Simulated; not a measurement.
`[CH3][Ga]([CH3])[TeH]` + `C[SiH](O)F` → `C[Si](O)(F)[TeH]` + `[CH3][GaH][CH3]`  (formal exchange of groups at a Te–Ga bond)

Isolated molecules relaxed with PBE0-D4/def2-TZVP; ΔE leaves out vibrations. CCSD(T)/CBS adds triple-zeta CCSD(T) − MP2 to the extrapolated MP2 energy (def2 sets, frozen cores). Elements past krypton have def2 core potentials. For Ga, Te outer-core shells are correlated without core-valence functions, which leaves a few kJ/mol of doubt a bond. Scalar relativity is left out up to krypton. One conformer a species, not always the lowest.

`[CH3][Ga]([CH3])[TeH]`:

Z-matrix (Å, degrees):
```
C
Ga 1 1.967
H 1 1.090 2 112.4
H 1 1.093 2 109.9 3 -121.2
H 1 1.093 2 109.7 3 120.9
C 2 1.967 1 125.4 3 176.9
Te 2 2.537 1 116.1 3 -2.2
H 6 1.092 2 110.8 1 36.6
H 6 1.094 2 109.2 1 -81.9
H 6 1.090 2 111.6 1 158.6
H 7 1.658 2 92.5 1 -179.8
```

`C[SiH](O)F`:

```xyz
9

C    -0.436    0.301    1.027
Si    0.229    0.222   -0.699
O     1.111   -1.123   -0.986
F    -1.026    0.267   -1.692
H    -1.014    1.217    1.174
H     0.379    0.290    1.755
H    -1.095   -0.546    1.239
H     1.114    1.352   -1.046
H     0.738   -1.979   -0.771
```

`C[Si](O)(F)[TeH]`:

Z-matrix (Å, degrees):
```
C
Si 1 1.842
H 1 1.093 2 110.0
H 1 1.091 2 110.3 3 -119.9
H 1 1.091 2 110.5 3 120.2
O 2 1.632 1 107.5 3 58.4
F 2 1.599 1 108.8 3 -61.6
Te 2 2.501 1 115.5 3 179.4
H 6 0.959 2 117.7 1 175.9
H 8 1.656 2 90.7 1 89.4
```

`[CH3][GaH][CH3]`:

```xyz
10

C    -1.264   -0.885    0.770
Ga    0.294    0.314    0.615
C     1.080    0.690   -1.153
H    -2.176   -0.311    0.574
H    -1.358   -1.320    1.766
H    -1.226   -1.688    0.031
H     0.913    0.973    1.909
H     1.783   -0.111   -1.408
H     1.634    1.630   -1.171
H     0.318    0.708   -1.935
```

```
                species  HF/def2-TZVPP energy (Eh)
`[CH3][Ga]([CH3])[TeH]`                -2270.13668
           `C[SiH](O)F`                 -504.26200
     `C[Si](O)(F)[TeH]`                 -771.28692
      `[CH3][GaH][CH3]`                -2003.08177
```

(1) Work out ΔE.

Largest T1 diagnostic among the species: 0.011.

Answers

(1) ΔE = (-771.28692) + (-2003.08177) − (-2270.13668) − (-504.26200) = 0.02999 Eh = +78.7 kJ/mol. CCSD(T)/CBS gives +70.7 kJ/mol.

In def2-TZVPP, CCSD(T) changes the Hartree–Fock value by −6.1 kJ/mol (the triples alone add −0.5 kJ/mol) and MP2 changes it by −4.8 kJ/mol. The D4 term adds −3.2 kJ/mol with B3LYP and −1.5 kJ/mol with PBE0; it sums over pairs of atoms, weighted by their polarisabilities, and B3LYP, whose exchange is more repulsive, gets the larger term.

B3LYP here is the variant with VWN-RPA as its local correlation; programs differ in this.

Wall-clock times of runs on species here (9 to 11 atoms): PBE0-D4/def2-TZVPP single point (4 runs), 1.9 to 4.3 s each; PBE0-D4/def2-TZVP relaxation (4 runs), 22 to 46 s each; PBE0-D4/def2-TZVP vibrational analysis (3 runs), 84 s to 2.9 min each; CCSD(T)/def2-TZVPP single point (4 runs), 32 s to 5.8 min each. They ran on 2 to 4 threads of AMD EPYC 9R14 (where recorded). Some hosts were shared with other jobs. The program was a development build.
